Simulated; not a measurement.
Results of a calculation; reference values are marked as such.
The cadmium ion Cd3+, configuration [Kr] 4d(up 4.75, down 4.25) (fractional occupations, a model configuration). Code: a radial shooting solver on a logarithmic mesh with Libxc functionals. Model: scalar-relativistic Kohn-Sham, PBE, spin-polarised, spherical densities, point nucleus.

X-ray form factor f0, the Fourier transform of the density (f0(0) = 45):

| sin(theta)/lambda (1/angstrom) | f0 (electrons) |
|---|---|
| 0.05 | 44.529 |
| 0.1 | 43.186 |
| 0.15 | 41.154 |
| 0.2 | 38.679 |
| 0.25 | 36.009 |
| 0.3 | 33.348 |
| 0.4 | 28.569 |
| 0.5 | 24.834 |
| 0.6 | 22.075 |
| 0.8 | 18.380 |
| 1 | 15.666 |
| 1.25 | 12.651 |
| 1.5 | 10.086 |
| 2 | 6.861 |

Cost: the calculation behind this took 0.26 s of wall time on one thread (processor not recorded).
